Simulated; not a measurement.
Isolated molecules relaxed with PBE0-D4/def2-TZVP; ΔE leaves out vibrations. CCSD(T)/CBS is the MP2 limit (def2-TZVPP, def2-QZVPP) plus CCSD(T) − MP2 in def2-TZVPP, frozen cores. This one scheme is used for every species. Functionals use def2-TZVPP. HSE06 is defined as in plane-wave codes. Scalar relativity is left out up to krypton. Each species was taken in one conformer, which may not be the lowest.

`[CH3][ZnH]` + `O[SiH2]F` → `F[SiH2][O][ZnH]` + CH₄  (ligand exchange at a Zn–C bond)

| level | ΔE (kJ/mol) | difference from CCSD(T)/CBS |
| --- | --- | --- |
| LDA (SPW92) | -88.9 | 17.9 |
| HSE06-D4 | -97.6 | 9.2 |
| ωB97X-V | -105.5 | 1.3 |
| PBE | -92.4 | 14.4 |
| r2SCANh | -104.6 | 2.2 |
| RPA@PBE/def2-TZVPP | -105.2 | 1.6 |
| HF/def2-SVP | -134.1 | -27.3 |
| CCSD/def2-SVP | -126.5 | -19.7 |
| CCSD(T)/def2-SVP | -124.8 | -18.0 |
| HF/def2-TZVPP | -123.1 | -16.3 |
| MP2/def2-TZVPP | -105.2 | 1.6 |
| SCS-MP2/def2-TZVPP | -110.1 | -3.3 |
| CCSD(T)/def2-TZVPP | -106.3 | 0.5 |
| HF/def2-QZVPP | -126.3 | -19.5 |
| SCS-MP2/def2-QZVPP | -111.4 | -4.6 |
| MP2/CBS(def2) | -105.7 | 1.1 |
| CCSD(T)/CBS | -106.8 | 0 |

Largest T1 diagnostic among the species: 0.015.

At CCSD(T), def2-SVP lies −18.0 kJ/mol from the extrapolated value and def2-TZVPP +0.5 kJ/mol. From PBE to PBE0 (25 % exact exchange), in def2-TZVPP and without D4, ΔE moves by −3.9 kJ/mol. In def2-TZVPP, CCSD(T) changes the Hartree–Fock value by +16.8 kJ/mol (the triples alone add +2.1 kJ/mol) and MP2 by +17.8 kJ/mol.

Wall-clock times of runs on species here (5 to 7 atoms): CCSD(T)/def2-SVP single point (2 runs), 0.2 to 0.85 s each on 2 threads; wB97X-V/def2-TZVPP single point (4 runs), 0.75 to 6.5 s each on 2 to 4 threads; MP2/def2-QZVPP single point, 7.5 s on 2 threads; PBE0-D4/def2-TZVP vibrational analysis (4 runs), 1.7 to 86 s each on 2 to 4 threads. They ran on AMD EPYC 9B14 or Arm Neoverse V2 (where recorded). Some hosts were shared, and the program was a development build.
